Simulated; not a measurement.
`C[Si]1(F)CS1` and `O[Si]1(F)CS1` differ in one atom or group.

PBE0-D4/def2-TZVP geometries, multiplicity 1. Each molecule was computed in one conformer, which needn't be the lowest.

```tsv
property	`C[Si]1(F)CS1`
LUMO energy (PBE/def2-TZVPP) / eV	-0.85
HOMO–LUMO gap (PBE0/def2-TZVPP) / eV	7.21
LUMO energy (PBE0/def2-TZVPP) / eV	0.11
HOMO energy (PBE0/def2-TZVPP) / eV	-7.10
size of the dipole moment (ωB97M-V/def2-TZVPP) / D	2.41
LUMO energy (B3LYP/def2-TZVPP) / eV	-0.16
```

Question: What does the change do to each property? (Best estimate.)

Answer: Computed: 
| property | `O[Si]1(F)CS1` | shift |
| --- | --- | --- |
| LUMO energy (PBE/def2-TZVPP) / eV | -1.32 | -0.47 |
| HOMO–LUMO gap (PBE0/def2-TZVPP) / eV | 7.06 | -0.15 |
| LUMO energy (PBE0/def2-TZVPP) / eV | -0.35 | -0.46 |
| HOMO energy (PBE0/def2-TZVPP) / eV | -7.41 | -0.31 |
| size of the dipole moment (ωB97M-V/def2-TZVPP) / D | 2.12 | -0.29 |
| LUMO energy (B3LYP/def2-TZVPP) / eV | -0.63 | -0.47 |

With PBE0 the HOMO falls by 0.31 eV and the LUMO falls by 0.46 eV, so the gap narrows by about 0.15 eV. PBE moves the HOMO by -0.28 eV and ωB97M-V by -0.31 eV. Dipoles are sizes alone; their direction can turn.

B3LYP here is the variant with VWN-RPA as its local correlation; programs differ in this.

Positive LUMOs are unbound, so they and the gaps depend on the basis.

Wall-clock times of runs on species here (8 to 10 atoms): PBE0-D4/def2-TZVPP single point (2 runs), 3.2 to 3.9 s each on 2 to 4 threads; B97M-V/def2-TZVPP single point, 13 s on 2 threads; PBE0-D4/def2-TZVP relaxation (2 runs), 23 to 43 s each on 2 to 4 threads; PBE0-D4/def2-TZVP vibrational analysis, 2.7 min on 2 threads. They ran on Arm Neoverse V1 or Arm Neoverse V2. The hosts were shared, so the times are rough. The program was a development build.
